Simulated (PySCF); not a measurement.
A GIAO shielding run with PySCF 2.14 (density fitting, non-relativistic, gas phase) on SMILES C(=C(/[SiH2]C#C)C#C)/SC, C₇H₈SSi:

```
$ OMP_NUM_THREADS=1 python probes_run.py task.json out

{"job": {"kind": "nmr", "xc": "PBE0", "basis": "pcSseg-1"}, "charge": 0, "multiplicity": 1}
C      2.710106     1.672399     1.728635
C      2.426775     1.003984     0.770316
Si     1.964611    -0.031433    -0.693381
C      0.325684    -0.885780    -0.272783
C      0.375227    -2.226046     0.155628
C      0.458126    -3.369459     0.517995
C     -0.869370    -0.282034    -0.351016
S     -1.111670     1.373421    -0.851180
C     -2.928554     1.449572    -0.778942
H      2.963178     2.259277     2.564863
H      1.784151     0.835977    -1.861683
H      2.988203    -1.059762    -0.906248
H      0.519952    -4.367360     0.834803
H     -1.787346    -0.796343    -0.099302
H     -3.262083     1.267540     0.238901
H     -3.351648     0.717439    -1.461049
H     -3.212339     2.450637    -1.087070
```

Hardware: 1 thread of an Arm Neoverse V2, shared host. The job also computes population analyses, field gradients.

Question: How large is the calculation?

Answer: 80 electrons, 207 basis functions and 1115 auxiliary functions.

Question: How long does it take, and how much memory does it need?

Answer: 49 s of wall time, with 15 SCF cycles and 5 response iterations; peak memory 0.93 GiB. Times on a shared host scatter by some tens of per cent.
